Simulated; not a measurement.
Reaction (cleavage of the Si–Si bond): `CS[SiH2][SiH3]` + `BO` → `BO[SiH3]` + `CS[SiH3]`

Calculated with an electronic-structure code (gas phase, PBE0-D4/def2-TZVP geometries, no zero-point term in ΔE). CBS: MP2 limit from def2 TZ/QZ plus the TZ coupled-cluster correction, frozen cores. This one scheme is used for every species. Functionals use def2-TZVPP. Each species was taken in one conformer, which may not be the lowest.

```json
{"level": "PBE-D4", "ΔE (kJ/mol)": "-50.4", "difference from CCSD(T)/CBS": "26.6"}
{"level": "r2SCAN-D4", "ΔE (kJ/mol)": "-69.7", "difference from CCSD(T)/CBS": "7.3"}
{"level": "PBE0-D4", "ΔE (kJ/mol)": "-58.3", "difference from CCSD(T)/CBS": "18.7"}
{"level": "ωB97X-V", "ΔE (kJ/mol)": "-75.5", "difference from CCSD(T)/CBS": "1.5"}
{"level": "ωB97M-V", "ΔE (kJ/mol)": "-79.6", "difference from CCSD(T)/CBS": "-2.6"}
{"level": "PBE", "ΔE (kJ/mol)": "-53.0", "difference from CCSD(T)/CBS": "24.0"}
{"level": "PBE0", "ΔE (kJ/mol)": "-60.8", "difference from CCSD(T)/CBS": "16.2"}
{"level": "HF/def2-TZVPP", "ΔE (kJ/mol)": "-106.3", "difference from CCSD(T)/CBS": "-29.3"}
{"level": "MP2/def2-TZVPP", "ΔE (kJ/mol)": "-83.4", "difference from CCSD(T)/CBS": "-6.4"}
{"level": "SCS-MP2/def2-TZVPP", "ΔE (kJ/mol)": "-89.3", "difference from CCSD(T)/CBS": "-12.3"}
{"level": "CCSD(T)/def2-TZVPP", "ΔE (kJ/mol)": "-77.0", "difference from CCSD(T)/CBS": "0.0"}
{"level": "HF/def2-QZVPP", "ΔE (kJ/mol)": "-108.7", "difference from CCSD(T)/CBS": "-31.7"}
{"level": "SCS-MP2/def2-QZVPP", "ΔE (kJ/mol)": "-89.9", "difference from CCSD(T)/CBS": "-12.9"}
{"level": "HF/CBS(def2)", "ΔE (kJ/mol)": "-109.0", "difference from CCSD(T)/CBS": "-32.0"}
{"level": "MP2/CBS(def2)", "ΔE (kJ/mol)": "-83.4", "difference from CCSD(T)/CBS": "-6.4"}
{"level": "CCSD/CBS(def2)", "ΔE (kJ/mol)": "-81.1", "difference from CCSD(T)/CBS": "-4.1"}
{"level": "CCSD(T)/CBS", "ΔE (kJ/mol)": "-77.0", "difference from CCSD(T)/CBS": "0"}
```

Largest T1 diagnostic among the species: 0.014.

From PBE to PBE0 (25 % exact exchange), in def2-TZVPP and without D4, ΔE moves by −7.8 kJ/mol. In def2-TZVPP, CCSD(T) changes the Hartree–Fock value by +29.3 kJ/mol (the triples alone add +4.2 kJ/mol) and MP2 changes it by +22.9 kJ/mol. The D4 term adds +4.2 kJ/mol with B3LYP and +2.5 kJ/mol with PBE0; it sums over pairs of atoms, weighted by their polarisabilities, and B3LYP, whose exchange is more repulsive, gets the larger term.

B3LYP here is the variant with VWN-RPA as its local correlation; programs differ in this.

CCSD(T)/CBS has its own doubt, a few kJ/mol and more with outer-core shells, so smaller differences from it don't rank the levels.

Wall times of runs on species here (5 to 12 atoms): PBE-D4/def2-TZVPP single point (4 runs), 0.75 to 2.8 s each on 2 to 4 threads; r2SCAN-D4/def2-TZVPP single point (4 runs), 1.5 to 5.5 s each on 2 to 4 threads; B97M-V/def2-TZVPP single point (3 runs), 2.5 to 4.4 s each on 2 to 4 threads; MP2/def2-QZVPP single point (3 runs), 4.2 to 23 s each on 4 threads; CCSD(T)/def2-TZVPP single point (4 runs), 2.5 s to 2.2 min each on 2 to 4 threads; CCSD(T)/def2-QZVPP single point, 37 s on 2 threads. They ran on Arm Neoverse V1 or Arm Neoverse V2 (where recorded). Some hosts were shared, and the program was a development build.
